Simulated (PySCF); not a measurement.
An unknown is described by computed data only.

Formula: C2H12O2Si4.

* 13C NMR: chemical shifts (computed TMS as zero) by class: 208.9 (1 C), 76.2 (1 C) ppm [GIAO PBE0/pcSseg-1]
* Rotational structure: rotational constants A, B, C: 1.263, 0.663, 0.527 GHz [GFN2-xTB]
* 1H NMR: chemical shifts (computed TMS as zero) by class: 9.84 (1 H), 5.95 (1 H), 4.72 (1 H), 4.20 (1 H), 3.57 (1 H), 3.53 (1 H), 3.50 (3 H), 3.36 (3 H) ppm [GIAO PBE0/pcSseg-1]
* NMR, other nuclei: isotropic shieldings of nuclei other than C and H, by class: -332 (1 O), 347 (1 O), 353 (1 Si), 464 (1 Si), 464 (1 Si), 470 (1 Si) ppm [GIAO PBE0/pcSseg-1]
* Dipole: 2.85 D [PBE0/pcSseg-1]

The electronic properties come from PySCF, for the isolated species, density fitting. Levels stand in brackets. Geometry: GFN2-xTB, one conformer, isolated molecule. GFN2-xTB frequencies show an imaginary mode (35i cm⁻¹), so this geometry is no minimum at that level. NMR values are class means; diastereotopic atoms form classes of their own.

**Question.** Give a SMILES that accounts for the data.

**Answer.** Numbering: `[O:1]=[CH:2][CH2:3][O:4][Si@@H:5]([SiH3:6])[SiH2:7][SiH3:8]`. Its formula, C2H12O2Si4, gives 1 degree of unsaturation: 0 rings and 1 π bond in the structure found. 2 carbons fall into 2 classes; from least to most shielded: aldehyde carbon [C2] (208.9 ppm), sp3 carbon bound to oxygen [C3] (76.2 ppm). Hydrogen classes from least to most shielded: 1 H on an aldehyde carbon, C2 (9.84 ppm), 1 H on an oxygen-bound silicon, Si5 (5.95 ppm), 1 H on an sp3 carbon bound to oxygen, C3 (4.72 ppm), 1 H on an sp3 carbon bound to oxygen, C3 (4.20 ppm), 1 H on an SiH2 silicon, Si7 (3.57 ppm), 1 H on an SiH2 silicon, Si7 (3.53 ppm), 3 H on an SiH3 silicon, Si8 (3.50 ppm), 3 H on an SiH3 silicon, Si6 (3.36 ppm). The other shieldings belong to: -332 ppm, aldehyde oxygen [O1]; 347 ppm, silyl ether oxygen [O4]; 353 ppm, oxygen-bound silicon [Si5]; 464 ppm, SiH3 silicon [Si6]; 464 ppm, SiH3 silicon [Si8]; 470 ppm, SiH2 silicon [Si7]. The optimised geometry has point group C1 and is an asymmetric top. Structure: `O=CCO[Si@@H]([SiH3])[SiH2][SiH3]`. Computed isomers that give other values at the same levels: `[SiH3]O[Si@@H]1C[SiH2][SiH2]CO1` (13C chemical shifts (computed TMS as zero) by class: 53.9 (1 C), -7.7 (1 C) ppm); `C[SiH](C)O[SiH]1[SiH2]O[SiH2]1` (13C chemical shifts (computed TMS as zero) by class: 1.6 (2 C) ppm); `C[Si]([SiH3])([SiH3])[SiH2]OC=O` (13C chemical shifts (computed TMS as zero) by class: 165.1 (1 C), -7.7 (1 C) ppm). The assignments are read from this structure; whether some other isomer fits the data as well wasn't checked. The mirror image fits equally.

The values belong to the conformer `[O:1]=[CH:2][CH2:3][O:4][Si@@H:5]([SiH3:6])[SiH2:7][SiH3:8]`: O1–C2–C3–O4 8°, C2–C3–O4–Si5 -66°, C3–O4–Si5–Si6 19°, O4–Si5–Si7–Si8 -5°.

Cost: 4 timed runs behind this (PBE0/pcSseg-1 NMR shielding; inputs of 20 atoms) took 63 s to 2.4 min of wall time each, on one thread of various AMD EPYC and Arm Neoverse processors. The hosts were shared with other jobs, which can slow a run.
